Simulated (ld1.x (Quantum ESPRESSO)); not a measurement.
# Ta ultrasoft: all-electron and pseudo phase curves

ld1.x (Quantum ESPRESSO) 7.5 input, shortened:

```
&input
   title='Ta', zed=73., rel=1, dft='BLYP', iswitch=3,
   config='[Xe] 4f14 5d3 6s2 6p0'
 /
 &inputp
   pseudotype=3, tm=.true., lloc=-2, rcloc=1.75,
   nlcc=.false.
 /
6
5S  1  0   2.00   0.00  1.40  1.50  0.0
6S  2  0   2.00   0.00  1.40  1.50  0.0
5P  2  1   6.00   0.00  1.70  2.15  0.0
6P  3  1   0.00   0.00  1.70  2.15  0.0
5D  3  2   3.00   0.00  1.95  2.50  0.0
5D  3  2   0.00   4.75  1.95  2.50  0.0
 &test
   configts(1)='5s2 5p6 5d3 6s2 6p0'
 /
```

The phase is arctan(r·u′/u) with u = r·R(r), unwrapped; energies in Ry, scanned from -7 to 5 Ry. A pole is an energy at which the radial function vanishes at the test radius. The pseudo phase is shifted by a multiple of π to meet the all-electron one at the reference energy, and phase errors are pseudo minus all-electron; the curves can meet again beyond the range given. Levels narrower than the energy grid can be missing from the lists of poles. n/a: not evaluated, since a narrow level or a reset projector energy made the automatic matching unsafe.

| channel | radius (bohr) | reference energy (Ry) | poles, all-electron | poles, pseudo | unbroken range about the reference energy with phases within 0.05 rad | phase error 1 Ry above the reference energy (rad) |
| --- | --- | --- | --- | --- | --- | --- |
| s | 2.69 | -0.39 | -5.33, 2.19 | -5.45, -3.87, 3.53 | not even at the reference energy | +0.384 |
| p | 2.69 | -0.10 | -2.79, 3.82 | -2.90 | n/a | n/a |
| d | 2.69 | -0.25 | 0.41 | 0.38 | not even at the reference energy | +0.017 |

A Bessel basis up to 400 Ry misses an occupied level by 1.01 Ry, so cutoffs and ghosts were not judged. The potential misses its own reference levels by up to 1.7 eV, so it is not fit for use.

Phases in the s channel:

```csv
E (Ry),all-electron,pseudo
-7.00,1.415,4.556
-6.74,1.411,4.551
-6.48,1.406,4.546
-6.22,1.400,4.539
-5.96,1.392,4.529
-5.70,1.377,4.504
-5.44,1.284,1.523
-5.18,-1.713,1.410
-4.92,-1.741,1.393
-4.66,-1.754,1.380
-4.40,-1.764,1.366
-4.14,-1.773,1.342
-3.88,-1.783,-1.495
-3.62,-1.794,-1.764
-3.36,-1.807,-1.787
-3.10,-1.821,-1.804
-2.84,-1.838,-1.821
-2.58,-1.858,-1.839
-2.32,-1.883,-1.860
-2.06,-1.913,-1.885
-1.80,-1.953,-1.916
-1.54,-2.008,-1.955
-1.28,-2.087,-2.006
-1.02,-2.208,-2.078
-0.76,-2.415,-2.181
-0.50,-2.790,-2.343
-0.24,-3.371,-2.611
0.02,-3.896,-3.039
0.28,-4.205,-3.553
0.54,-4.377,-3.949
0.80,-4.483,-4.192
1.06,-4.554,-4.340
1.32,-4.605,-4.436
1.58,-4.645,-4.504
1.84,-4.677,-4.553
2.10,-4.704,-4.591
2.36,-4.727,-4.622
2.62,-4.749,-4.647
2.88,-4.769,-4.669
3.14,-4.789,-4.688
3.40,-4.810,-4.704
3.66,-4.831,-4.720
3.92,-4.854,-4.734
4.18,-4.880,-4.747
4.44,-4.910,-4.760
4.70,-4.948,-4.773
4.96,-4.996,-4.786
```

Cost: the run behind this took 3.9 s of wall time on one thread (processor not recorded).
